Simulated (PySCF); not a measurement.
FSr (SMILES [F][Sr+]), charge +1, singlet, at a GFN2-xTB geometry (such geometries of metal compounds can be far from the true shape) (core potentials on Sr); M062X/def2-SVPD, IEF-PCM(acetonitrile) run with PySCF.

Input for PySCF:
```python
from pyscf import gto, scf, dft, solvent

mol = gto.M(
    atom='''
Sr   -0.00000000   -0.00000000   -0.41292724
F     0.00000000    0.00000000    1.74347059
''',
    basis='def2-svpd',
    ecp={'Sr': 'def2-svpd'},
    charge=1,
    verbose=4,
)

mf = dft.RKS(mol)
mf.xc = 'm062x'
mf = mf.PCM()
mf.with_solvent.method = 'IEF-PCM'
mf.with_solvent.eps = 35.688
mf.kernel()
```

Q: Write the output that PySCF gives for this input, abridged.

A: 
```
PySCF version 2.14.0

[INPUT] verbose = 4
[INPUT] num. atoms = 2
[INPUT] num. electrons = 18
[INPUT] charge = 1
[INPUT] spin (= nelec alpha-beta = 2S) = 0
[INPUT] symmetry False subgroup None
[INPUT] Mole.unit = angstrom
[INPUT] Symbol           X                Y                Z      unit          X                Y                Z       unit  Magmom
[INPUT]  1 Sr     0.000000000000   0.000000000000  -0.412927240000 AA    0.000000000000   0.000000000000  -0.780319392973 Bohr   0.0
[INPUT]  2 F      0.000000000000   0.000000000000   1.743470590000 AA    0.000000000000   0.000000000000   3.294681921334 Bohr   0.0

nuclear repulsion = 22.0858824472106
number of shells = 19
number of NR pGTOs = 85
number of NR cGTOs = 49
basis = def2-svpd
ecp = {'Sr': 'def2-svpd'}

******** <class 'pyscf.solvent._attach_solvent.PCMRKS'> ********
method = PCMRKS
initial guess = minao
damping factor = 0
level_shift factor = 0
DIIS = <class 'pyscf.scf.diis.CDIIS'>
diis_start_cycle = 1
diis_space = 8
diis_damp = 0
SCF conv_tol = 1e-09
SCF conv_tol_grad = None
SCF max_cycles = 50
direct_scf = True
direct_scf_tol = 1e-13
XC library pyscf.dft.libxc version 7.1.2
    S. Lehtola, C. Steigemann, M. J. T. Oliveira, and M. A. L. Marques,  SoftwareX 7, 1–5 (2018)
XC functionals = m062x
    Y. Zhao and D. G. Truhlar,  Theor. Chem. Acc. 120, 215 (2008)
    Y. Zhao and D. G. Truhlar,  Theor. Chem. Acc. 120, 215 (2008)
radial grids:
    Treutler-Ahlrichs [JCP 102, 346 (1995); DOI:10.1063/1.469408] (M4) radial grids

becke partition: Becke, JCP 88, 2547 (1988); DOI:10.1063/1.454033
pruning grids: <function nwchem_prune>
grids dens level: 3
symmetrized grids: False
atomic radii adjust function: <function treutler_atomic_radii_adjust>
small_rho_cutoff = 0
******** <class 'pyscf.solvent.pcm.PCM'> (In testing) ********

WARN: PCM is an experimental feature. It is still in testing.
Features and APIs may be changed in the future.

lebedev_order = 29 (302 grids per sphere)
eps = 35.688
frozen = False
Set gradient conv threshold to 3.16228e-05
Initial guess from minao.
tot grids = 36176
PCM E_diel = -1.21210593848664e-05
Solvent Energy = -1.21210593848664e-05
init E= -118.620384175165
  HOMO = -0.265431198953809  LUMO = 0.0107367083873763  gap/eV = 7.51491
PCM E_diel = -0.13964985951561
Solvent Energy = -0.13964985951561
cycle= 1 E= -129.706820126946  delta_E= -11.1  |g|= 1.51  |ddm|= 3.17
  HOMO = -0.263260255642143  LUMO = -0.151122000834637  gap/eV = 3.05144
PCM E_diel = -0.0867104797633417
Solvent Energy = -0.0867104797633417
cycle= 2 E= -129.490774735785  delta_E= 0.216  |g|= 2.07  |ddm|= 4.01
  HOMO = -0.573587828320404  LUMO = -0.0929530651873378  gap/eV = 13.07874
PCM E_diel = -0.123064572750553
Solvent Energy = -0.123064572750553
cycle= 3 E= -130.292596125123  delta_E= -0.802  |g|= 0.481  |ddm|= 2.63
  HOMO = -0.447108475447828  LUMO = -0.066989704491494  gap/eV = 10.34356
PCM E_diel = -0.119610223814123
Solvent Energy = -0.119610223814123
cycle= 4 E= -130.331171700462  delta_E= -0.0386  |g|= 0.0295  |ddm|= 0.308
  HOMO = -0.446248338752147  LUMO = -0.0696077663731067  gap/eV = 10.24891
PCM E_diel = -0.119456542536045
Solvent Energy = -0.119456542536045
cycle= 5 E= -130.331448190395  delta_E= -0.000276  |g|= 0.00379  |ddm|= 0.0503
  HOMO = -0.447189074853818  LUMO = -0.0701237494678537  gap/eV = 10.26047
PCM E_diel = -0.119539224282715
Solvent Energy = -0.119539224282715
cycle= 6 E= -130.331455148573  delta_E= -6.96e-06  |g|= 0.000839  |ddm|= 0.00777
  HOMO = -0.447345429079543  LUMO = -0.0701897024697224  gap/eV = 10.26293
PCM E_diel = -0.119547542885998
Solvent Energy = -0.119547542885998
cycle= 7 E= -130.331455458295  delta_E= -3.1e-07  |g|= 0.000136  |ddm|= 0.00149
  HOMO = -0.447318922637577  LUMO = -0.0701921640684091  gap/eV = 10.26214
PCM E_diel = -0.119546336965662
Solvent Energy = -0.119546336965662
cycle= 8 E= -130.331455476351  delta_E= -1.81e-08  |g|= 3.18e-05  |ddm|= 0.00056
  HOMO = -0.447323082327706  LUMO = -0.0701903296726236  gap/eV = 10.26230
PCM E_diel = -0.119546143193123
Solvent Energy = -0.119546143193123
cycle= 9 E= -130.331455476947  delta_E= -5.95e-10  |g|= 5.53e-06  |ddm|= 8.87e-05
  HOMO = -0.447322579919735  LUMO = -0.0701901025503666  gap/eV = 10.26230
PCM E_diel = -0.119545865107491
Solvent Energy = -0.119545865107491
Extra cycle  E= -130.331455476966  delta_E= -1.92e-11  |g|= 2.33e-06  |ddm|= 1.82e-05
converged SCF energy = -130.331455476966
```
